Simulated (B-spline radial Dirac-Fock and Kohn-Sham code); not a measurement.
## The M5 (3d5/2) hole of californium ions: width and yield against charge

These are calculated numbers from a radial B-spline solver; the model is one-electron (LDA, Dirac) transition rates at Dirac-Fock energies. Tabulated ground configurations, configuration averages; single configurations, so decays that open only by mixing (as 1s 2s² with 1s 2p² in Be-like ions) are missing and such tiny yields are far too low.

| ion | configuration | radiative (eV) | non-radiative (eV) | yield |
| --- | --- | --- | --- | --- |
| Cf | [Rn] 5f10 7s2 | 0.255 | 4.16 | 0.0578 |
| Cf⁺ | [Rn] 5f10 7s1 | 0.255 | 4.16 | 0.0578 |
| Cf²⁺ | [Rn] 5f10 | 0.255 | 4.17 | 0.0578 |
| Cf³⁺ | [Rn] 5f9 | 0.255 | 4.16 | 0.0577 |
| Cf⁴⁺ | [Rn] 5f8 | 0.254 | 4.16 | 0.0576 |
| Cf⁵⁺ | [Rn] 5f7 | 0.253 | 4.15 | 0.0575 |
| Cf⁶⁺ | [Rn] 5f6 | 0.252 | 4.14 | 0.0574 |
| Cf⁷⁺ | [Rn] 5f5 | 0.251 | 4.13 | 0.0572 |
